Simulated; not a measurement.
The numbers below are computed, except where a source is named.
Q: The mean radii <r> (bohr) of the occupied orbitals of an atom or ion are listed with their occupations. Level of theory: scalar-relativistic Kohn-Sham, BP86, spin-polarised, spherical densities, point nucleus (a radial shooting solver on a logarithmic mesh with Libxc functionals).

orbital  occ.       <r>
1s up       1  0.008997
1s down     1  0.008997
2s up       1   0.03798
2s down     1   0.03798
2p up       3   0.03967
2p down     3   0.03967
3s up       1   0.09999
3s down     1   0.09999
3p up       3    0.1118
3p down     3    0.1118
3d up       5    0.1037
3d down     5    0.1037
4s up       1    0.2135
4s down     1    0.2135
4p up       3    0.2447
4p down     3    0.2447
4d up       5    0.2531
4d down     5    0.2531
4f up       7    0.2393
4f down     7    0.2393
5s up       1    0.4188
5s down     1    0.4188
5p up       3    0.4929
5p down     3    0.4929
5d up       5    0.5531
5d down     5    0.5531
6s up       1    0.8348
6s down     1    0.8349
5f up       7    0.6403
5f down     7    0.6402
6p up       3     1.051
6p down     3     1.050
6d up       5     1.411
6d down     5     1.402
7s up       1     1.946
7s down     1     1.929
7p up       3     3.022
7p down     1     3.073

Name the element and its charge. Open shells, if any, are filled with parallel spins first.

A: Z = 116, livermorium, charge 0: Lv in [Rn] 5f14 6d10 7s2 7p4. The 1s radius gives Z: for a bare nucleus <r> = (2 gamma + 1)/(2Z) with gamma = sqrt(1 - (Z/c)^2), 0.0089 bohr for Z = 116, and screening makes it slightly larger (0.008997 here). The occupations add up to 116, and the charge is Z minus that.

The calculation behind this took 0.45 s on one thread (processor not recorded).
